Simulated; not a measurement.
## Nudged elastic band run: Cl$_{4}$FHHf

Input:

```yaml
crystal:
  periodic: [false, false, false]
  atoms:
    - { symbol: Hf, position_ang: [-0.049478, -0.521807, -0.513727] }
    - { symbol: F, position_ang: [-1.583671, 0.149545, 0.418434] }
    - { symbol: Cl, position_ang: [-1.053463, -2.09381, -1.918979] }
    - { symbol: Cl, position_ang: [1.443479, -1.823001, 0.751755] }
    - { symbol: Cl, position_ang: [0.973629, 0.958242, -2.025648] }
    - { symbol: H, position_ang: [-0.490582, 1.718462, 1.802016] }
    - { symbol: Cl, position_ang: [0.760084, 1.61247, 1.486149] }
basis:
  gaussian: { orbitals: def2-SVP }
hamiltonian:
  xc: r2scan
neb:
  order_check: false
  images: 7
  f_tol: 0.03
  max_iterations: 57
  final_atoms:
    - { symbol: Hf, position_ang: [0.20273506, -0.37095796, -0.40579256] }
    - { symbol: F, position_ang: [-1.21072033, 0.87199571, 1.07958434] }
    - { symbol: Cl, position_ang: [1.8593889, -1.37977304, -1.69923425] }
    - { symbol: Cl, position_ang: [-0.71113268, -2.21262337, 0.71610539] }
    - { symbol: Cl, position_ang: [-1.18153211, 0.55611065, -2.05195758] }
    - { symbol: H, position_ang: [-0.55431384, 1.40820388, 1.50224732] }
    - { symbol: Cl, position_ang: [1.595573, 1.12714514, 0.85904733] }
  initial_path:
    images:
      - { positions_ang: [[-0.049478, -0.521807, -0.513727], [-1.583671, 0.149545, 0.418434], [-1.053463, -2.09381, -1.918979], [1.443479, -1.823001, 0.751755], [0.973629, 0.958242, -2.025648], [-0.490582, 1.718462, 1.802016], [0.760084, 1.61247, 1.486149]] }
      - { positions_ang: [[0.060112, -0.52216527, -0.53201567], [-1.51760623, 0.27751088, 0.53446337], [-0.78047412, -2.11478855, -1.98722949], [1.15809358, -1.87879132, 0.85626434], [0.6680203, 1.01197906, -2.03085239], [-0.4788233, 1.61648626, 1.69781409], [0.89067578, 1.60986995, 1.46155574]] }
      - { positions_ang: [[0.169702, -0.52252355, -0.55030433], [-1.45154146, 0.40547677, 0.65049274], [-0.50748525, -2.1357671, -2.05547997], [0.87270816, -1.93458164, 0.96077367], [0.3624116, 1.06571612, -2.03605677], [-0.4670646, 1.51451051, 1.59361219], [1.02126755, 1.60726989, 1.43696248]] }
      - { positions_ang: [[0.27929201, -0.52288182, -0.568593], [-1.3854767, 0.53344265, 0.76652211], [-0.23449637, -2.15674565, -2.12373046], [0.58732273, -1.99037196, 1.06528301], [0.0568029, 1.11945318, -2.04126116], [-0.4553059, 1.41253477, 1.48941028], [1.15185933, 1.60466984, 1.41236921]] }
      - { positions_ang: [[0.38888201, -0.5232401, -0.58688167], [-1.31941193, 0.66140853, 0.88255148], [0.0384925, -2.1777242, -2.19198094], [0.30193731, -2.04616228, 1.16979234], [-0.2488058, 1.17319025, -2.04646554], [-0.4435472, 1.31055903, 1.38520837], [1.2824511, 1.60206978, 1.38777595]] }
      - { positions_ang: [[0.34234527, -0.48516957, -0.54160939], [-1.29223903, 0.71405533, 0.9318097], [0.4937166, -1.97823641, -2.06879427], [0.04866981, -2.08777755, 1.0563706], [-0.48198738, 1.01892035, -2.04783855], [-0.47123886, 1.33497024, 1.41446811], [1.36073158, 1.48333862, 1.2555938]] }
      - { positions_ang: [[0.29580853, -0.44709903, -0.49633711], [-1.26506613, 0.76670212, 0.98106791], [0.9489407, -1.77874862, -1.9456076], [-0.20459768, -2.12939282, 0.94294887], [-0.71516896, 0.86465045, -2.04921156], [-0.49893052, 1.35938145, 1.44372785], [1.43901205, 1.36460746, 1.12341164]] }
      - { positions_ang: [[0.2492718, -0.4090285, -0.45106483], [-1.23789323, 0.81934892, 1.03032612], [1.4041648, -1.57926083, -1.82242092], [-0.45786518, -2.17100809, 0.82952713], [-0.94835053, 0.71038055, -2.05058457], [-0.52662218, 1.38379266, 1.47298758], [1.51729252, 1.2458763, 0.99122949]] }
      - { positions_ang: [[0.20273506, -0.37095796, -0.40579256], [-1.21072033, 0.87199571, 1.07958434], [1.8593889, -1.37977304, -1.69923425], [-0.71113268, -2.21262337, 0.71610539], [-1.18153211, 0.55611065, -2.05195758], [-0.55431384, 1.40820388, 1.50224732], [1.595573, 1.12714514, 0.85904733]] }
```

Command:

```bash
$ dft run input.yaml --threads 4 --pin off --max-ram 5120MiB --backend cpu --events-out ev --progress --plain --runs-dir out
```

Output, in part (warnings, iteration lines, the closing report on the highest movable image, with atoms numbered from 0):

```
NEB end point (image 0): max|allowed force component| = 1.240e-2 eV/Å (the criterion of neb.relax_end_points is 1.000e-2)
NEB end point (image 8): max|allowed force component| = 1.515e-2 eV/Å (the criterion of neb.relax_end_points is 1.000e-2)
NEB iter   1: max|band force component| = 6.397e0 eV/Å  barrier→ = 3.1420 eV  barrier← = 3.0887 eV  Δτ_max = 0.2000 Å  (265 SCF iters)
NEB iter   2: max|band force component| = 2.284e0 eV/Å  barrier→ = 2.1807 eV  barrier← = 2.1273 eV  Δτ_max = 0.2000 Å  (272 SCF iters)
NEB iter   3: max|band force component| = 3.270e0 eV/Å  barrier→ = 1.7872 eV  barrier← = 1.7338 eV  Δτ_max = 0.0994 Å  (250 SCF iters)
NEB iter   4: max|band force component| = 9.064e-1 eV/Å  barrier→ = 1.5477 eV  barrier← = 1.4944 eV  Δτ_max = 0.1277 Å  (239 SCF iters)
NEB iter   5: max|band force component| = 5.613e-1 eV/Å  barrier→ = 1.4540 eV  barrier← = 1.4007 eV  Δτ_max = 0.1142 Å  (231 SCF iters)
NEB iter   6: max|band force component| = 5.635e-1 eV/Å  barrier→ = 1.4319 eV  barrier← = 1.3786 eV  Δτ_max = 0.0579 Å  (228 SCF iters)
NEB iter   7: max|band force component| = 2.344e-1 eV/Å  barrier→ = 1.4162 eV  barrier← = 1.3628 eV  CI = image 4  Δτ_max = 0.1176 Å  (225 SCF iters)
NEB iter   8: max|band force component| = 3.310e-1 eV/Å  barrier→ = 1.4854 eV  barrier← = 1.4320 eV  CI = image 4  Δτ_max = 0.0580 Å  (225 SCF iters)
NEB iter   9: max|band force component| = 1.904e-1 eV/Å  barrier→ = 1.4753 eV  barrier← = 1.4220 eV  CI = image 4  Δτ_max = 0.0310 Å  (220 SCF iters)
NEB iter  10: max|band force component| = 1.117e-1 eV/Å  barrier→ = 1.4718 eV  barrier← = 1.4185 eV  CI = image 4  Δτ_max = 0.0441 Å  (223 SCF iters)
NEB iter  11: max|band force component| = 9.071e-2 eV/Å  barrier→ = 1.4688 eV  barrier← = 1.4155 eV  CI = image 4  Δτ_max = 0.0362 Å  (220 SCF iters)
NEB iter  12: max|band force component| = 7.616e-2 eV/Å  barrier→ = 1.4644 eV  barrier← = 1.4111 eV  CI = image 4  Δτ_max = 0.0221 Å  (217 SCF iters)
NEB iter  13: max|band force component| = 7.180e-2 eV/Å  barrier→ = 1.4618 eV  barrier← = 1.4085 eV  CI = image 4  Δτ_max = 0.0207 Å  (225 SCF iters)
NEB iter  14: max|band force component| = 5.644e-2 eV/Å  barrier→ = 1.4589 eV  barrier← = 1.4056 eV  CI = image 4  Δτ_max = 0.0226 Å  (221 SCF iters)
NEB iter  15: max|band force component| = 5.036e-2 eV/Å  barrier→ = 1.4560 eV  barrier← = 1.4027 eV  CI = image 4  Δτ_max = 0.0237 Å  (222 SCF iters)
NEB iter  16: max|band force component| = 4.992e-2 eV/Å  barrier→ = 1.4531 eV  barrier← = 1.3997 eV  CI = image 4  Δτ_max = 0.0286 Å  (222 SCF iters)
NEB iter  17: max|band force component| = 4.390e-2 eV/Å  barrier→ = 1.4503 eV  barrier← = 1.3969 eV  CI = image 4  Δτ_max = 0.0576 Å  (221 SCF iters)
NEB iter  18: max|band force component| = 6.387e-2 eV/Å  barrier→ = 1.4430 eV  barrier← = 1.3897 eV  CI = image 4  Δτ_max = 0.0289 Å  (215 SCF iters)
NEB iter  19: max|band force component| = 4.608e-2 eV/Å  barrier→ = 1.4467 eV  barrier← = 1.3934 eV  CI = image 4  Δτ_max = 0.0305 Å  (220 SCF iters)
NEB iter  20: max|band force component| = 5.630e-2 eV/Å  barrier→ = 1.4476 eV  barrier← = 1.3943 eV  CI = image 4  Δτ_max = 0.0153 Å  (223 SCF iters)
NEB iter  21: max|band force component| = 3.963e-2 eV/Å  barrier→ = 1.4457 eV  barrier← = 1.3924 eV  CI = image 4  Δτ_max = 0.0152 Å  (222 SCF iters)
NEB iter  22: max|band force component| = 2.069e-2 eV/Å  barrier→ = 1.4459 eV  barrier← = 1.3926 eV  CI = image 4  Δτ_max = 0.0111 Å  (514 SCF iters)
NEB iter  23: max|band force component| = 3.695e-2 eV/Å  barrier→ = 1.4457 eV  barrier← = 1.3924 eV  CI = image 4  Δτ_max = 0.0070 Å  (32 SCF iters)
NEB iter  24: max|band force component| = 2.876e-2 eV/Å  barrier→ = 1.4455 eV  barrier← = 1.3922 eV  CI = image 4  Δτ_max = 0.0000 Å  (569 SCF iters)
Total energy: -54117.21552088 eV, -1988.7709884264 hartree
Atom 0 at     0.147274    -0.355292    -0.381473 Å, force     0.002458     0.003035     0.006288 eV/Å
Atom 1 at    -1.396458     0.592376     0.832146 Å, force    -0.000930    -0.005790    -0.008280 eV/Å
Atom 2 at    -0.073656    -2.035546    -2.026200 Å, force    -0.006943    -0.002087     0.000115 eV/Å
Atom 3 at     0.635472    -1.988007     1.284791 Å, force     0.002927    -0.002348    -0.002060 eV/Å
Atom 4 at     0.066901     1.347384    -2.047205 Å, force     0.003473     0.000757    -0.000191 eV/Å
Atom 5 at    -0.657467     1.136958     1.251083 Å, force    -0.004551     0.002287     0.004776 eV/Å
Atom 6 at     1.277932     1.302228     1.086858 Å, force     0.003566     0.004145    -0.000648 eV/Å
Dipole moment:    -0.311445     0.180129     0.232843 e Å
```

It converged. The band force fell under the threshold earlier too, but the program's further tests of the path sent the band on. A vibrational analysis at the climbing image gives one clearly imaginary mode, 102i cm⁻¹: a first-order saddle point. The orbitals stay closed-shell, which can raise the energy where a bond breaks towards radicals; this wasn't checked here.

Final band (atoms are numbered from 1 in the order of the input):

```tsv
image	path coordinate (Å)	energy (eV)	H6–Cl7 (Å)	F2–H6 (Å)
0	0.00	0.00	1.29	2.36
1	0.61	0.11	1.29	2.28
2	1.22	0.41	1.30	2.04
3	1.83	0.96	1.38	1.59
4	2.44	1.45	1.95	1.01
5	3.30	1.10	2.45	0.95
6	4.16	0.55	2.86	0.94
7	5.02	0.19	2.83	0.93
8	5.87	0.05	2.26	0.95
```

Run time: 21 min on 4 threads of Arm Neoverse N1, on a shared host, peak memory 0.27 GiB.
